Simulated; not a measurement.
All-electron atom: N0.5+ in [He] 2s2 2p(up 2.5, down 0) (fractional occupations, a model configuration).

Method: scalar-relativistic Kohn-Sham, PBE, spin-polarised, spherical densities, finite nucleus; Fermi nuclear charge, rms radius 2.5582 fm; computed with a radial shooting solver on a logarithmic mesh with Libxc functionals.

Energy parts (Ry):
total: -108.71418
kinetic: 108.54376
electron-nucleus: -252.79088
Hartree: 48.54006
exchange-correlation: -13.00712

Orbitals (lengths in bohr, moments of r in powers of bohr; r(90%) holds 90 % of the orbital's charge):
[
 {"orbital": "1s up", "occ.": "1", "eigenvalue (Ry)": "-28.83264", "<r^2>": "0.07165", "r(90%)": "0.413"},
 {"orbital": "1s down", "occ.": "1", "eigenvalue (Ry)": "-28.72790", "<r^2>": "0.07116", "r(90%)": "0.411"},
 {"orbital": "2s up", "occ.": "1", "eigenvalue (Ry)": "-1.94797", "<r^2>": "1.935", "r(90%)": "2.01"},
 {"orbital": "2s down", "occ.": "1", "eigenvalue (Ry)": "-1.63702", "<r^2>": "2.094", "r(90%)": "2.11"},
 {"orbital": "2p up", "occ.": "2.5", "eigenvalue (Ry)": "-1.08592", "<r^2>": "2.276", "r(90%)": "2.27"},
 {"orbital": "2p down", "occ.": "0", "eigenvalue (Ry)": "-0.79191", "<r^2>": "2.739", "r(90%)": "2.52"}
]

The highest occupied level is 2p up at -14.775 eV. Spin moment in Bohr magnetons: 2.5. Summed over all electrons, <r^2> = 9.862 bohr^2, which gives a Langevin (diamagnetic) susceptibility term of -7.81 x 10^-6 cm^3/mol. The spin density at the nucleus is -0.0267 e/bohr^3 (1s -0.4219, 2s 0.3952).

Timing: the calculation behind this took 0.08 s (wall time) on one thread (processor not recorded).
